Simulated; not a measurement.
One composition, many first guesses: LaF3. Multiplicity 3 throughout.

Atoms are numbered as in this force-field geometry (D3h), which each start damages in one way:

```xyz
4

La    -0.0001     0.0000     0.0000
F     -1.6822    -1.0308     0.0496
F      0.0185     1.8227    -0.7564
F      1.6638    -0.7919     0.7069
```
Charge 0, spin multiplicity 3.

The numbers in the table are results of PBE0/def2-TZVP with def2 ECPs, unrestricted as run, not measurements.

```csv
,start,first stationary point,final structure,point group,ΔE (kcal/mol)
A,all coordinates scaled by 1.25,first-order saddle (C2v; mode on F; against the end: sorted bond angles differing by up to 24°),same bonds,C2v,0.0
B,"every atom displaced at random, sigma 0.10 A",minimum,same bonds,C2v,0.0
C,all coordinates scaled by 0.88,minimum,same bonds,C2v,0.0
D,bond La1-F4 stretched by 0.5 A,first-order saddle (C2v; mode on F; against the end: sorted bond angles differing by up to 24°),same bonds,C2v,0.0
E,"every atom displaced at random, sigma 0.20 A",minimum,same bonds,C2v,0.0
```

Start D kept its C2v symmetry, while the D3h starts A and C fell to C2v. A symmetric start may stop on a saddle point; such points were followed down their imaginary modes. ΔE is the electronic energy of the final structure above the lowest one found. Bonds are judged by distance (1.2 times the sum of covalent radii, 1.32 for bridging hydrogen, 1.5 where pieces are held stiffly; atoms across a flat four-ring of two O, N, S or halogen bridges, and doubly bridged s-block atoms, are not joined). An optimiser finds the nearest stationary point, so a lower structure may exist.
Spin–orbit coupling is left out, which matters for heavy atoms. The multiplicity was held at 3; this triplet is an excited state. The ground state of LaF3 is a closed-shell singlet, which was not computed here.
